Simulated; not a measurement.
Harmonic frequencies (cm⁻¹) at PBE0-D4/def2-TZVP from the program: 106, 135, 144, 335, 413, 482, 527, 555, 585, 640, 699, 766, 786, 869, 890, 928, 942, 959, 1160, 1411, 2193, 2213, 2223, 2228, 2697, 3105, 3165.

Q: Which molecule is it?
A. `[SiH3][SiH]1BC1`
B. `C[SiH]1B[SiH2]1`
C. `[SiH3]B1C[SiH2]1`
D. `[SiH3]C1B[SiH2]1`

A: A.

Wall times of runs on species here: PBE0-D4/def2-TZVP vibrational analysis (4 runs), 2.8 to 4 min each. They ran on 2 threads of Arm Neoverse V1 or Arm Neoverse V2. Shared hosts; development build.
